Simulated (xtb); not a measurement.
trisilane (H₈Si₃), singlet, geometry from GFN2-xTB, atoms displaced at random by about 0.06 Å a coordinate; GFN2-xTB run with xtb.

This input is right and runs as meant.

The xtb input:
```
$ xtb mol.xyz --gfn 2 --chrg 0 --uhf 0 --opt --json

# file mol.xyz
11

Si     1.88785173     0.82372845    -0.05690655
Si     0.14351336    -0.87284844    -0.12324593
Si    -2.00375223    -0.07220552     0.19183552
H      3.25354248     0.21208433    -0.16533026
H      1.73842747     1.85767924    -1.10757069
H      1.67880874     1.46725155     1.28243692
H      0.39855993    -1.75694216     0.91937829
H      0.25312513    -1.47449423    -1.34111924
H     -2.34593123     0.90247971    -0.89447386
H     -2.29473639     0.73685554     1.37633870
H     -3.02578563    -1.06509069     0.09765784
```

It converges to -9.23576 Eh.

Edit:
```diff
-$ xtb mol.xyz --gfn 2 --chrg 0 --uhf 0 --opt --json
+$ xtb mol.xyz --gfn 2 --chrg 0 --uhf 0 --opt --alpb wter --json
```

Q: Predict the outcome of the edited job.

A: The solvent name is misspelt. The program stops before any SCF cycle: `-1- solv_model_loadInternalParam: solvent: 'wter' is not parametrized`.

Edit:
```diff
-$ xtb mol.xyz --gfn 2 --chrg 0 --uhf 0 --opt --json
+$ xtb mol.xyz --gfn 2 --chrg 0 --uhf 0 --opt --solvent --json
```

Q: Predict the outcome of the edited job.

A: An option is misspelt. The program ignores the option; the run is otherwise unchanged.

Edit:
```diff
-$ xtb mol.xyz --gfn 2 --chrg 0 --uhf 0 --opt --json
+$ xtb mol.xyz --gfn 3 --chrg 0 --uhf 0 --opt --json
```

Q: Predict the outcome of the edited job.

A: --gfn 3 names no method. The program accepts it and gives the same energy as the correct input, -9.23576 Eh, so here the slip does no harm.
